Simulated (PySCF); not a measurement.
H3O4Si, charge -1, singlet, geometry from GFN2-xTB (a state made from the parent by changing its charge) (in this run its highest filled SCF level lies above zero, so its values depend strongly on the basis, on diffuse functions most of all). Base run: PySCF with MP2/STO-3G.

Here is a job for PySCF.
```python
from pyscf import gto, scf, mp

mol = gto.Mole()
mol.atom = '''
    O    -1.31458623    0.85705879    0.59934530
    Si   -0.10770872    0.07022187    0.04910649
    O    -0.46239347   -1.27023875   -0.90634213
    O     0.95474061    0.92571550   -0.93823848
    O     0.93878283   -0.58851749    1.19210076
    H    -1.07793761   -1.02365804   -1.58764814
    H     1.21195533    1.73324700   -0.50741603
    H     0.44155444   -1.08483948    1.83264969
'''
mol.basis = 'sto-3g'
mol.charge = -1
mol.verbose = 3
mol.build()

mf = scf.RHF(mol)
mf.kernel()

pt = mp.MP2(mf, frozen=9)
pt.kernel()
print('E(MP2) = %.10f' % pt.e_tot)
```

Variants of this job, named by their change:

```tsv
change	basis functions	E (Eh)	MP2 correlation (Eh)	SCF-reference HOMO (eV)	SCF-reference HOMO-LUMO gap (eV)
base	32	-582.73298	-0.16166	1.38	18.83
basis = 6-31G	55	-590.65019	-0.54889	-5.75	15.18
basis = pcseg-0	55	-589.55798	-0.53294	-5.15	14.79
basis = def2-SV(P)	80	-590.77048	-0.81697	-5.07	14.43
basis = pc-1	89	-591.09671	-0.84752	-5.35	13.99
basis = 6-31G**	89	-591.13085	-0.81718	-5.05	15.13
basis = cc-pV(D+d)Z	94	-591.19139	-0.84501	-4.96	14.46
basis = 6-31+G*	100	-591.14895	-0.82710	-5.70	11.17
basis = 6-311G**	116	-591.32613	-0.90259	-5.27	13.70
basis = 6-311++G**	139	-591.36645	-0.92219	-5.74	10.37
basis = def2-SVPD	140	-590.93945	-0.90147	-5.76	11.43
basis = aug-cc-pVDZ	146	-591.30354	-0.92155	-5.63	9.66
basis = aug-pcseg-1	146	-591.16299	-0.89921	-5.68	9.44
```

Totals compare only among sets that treat the same electrons; sets with core potentials leave the core out.
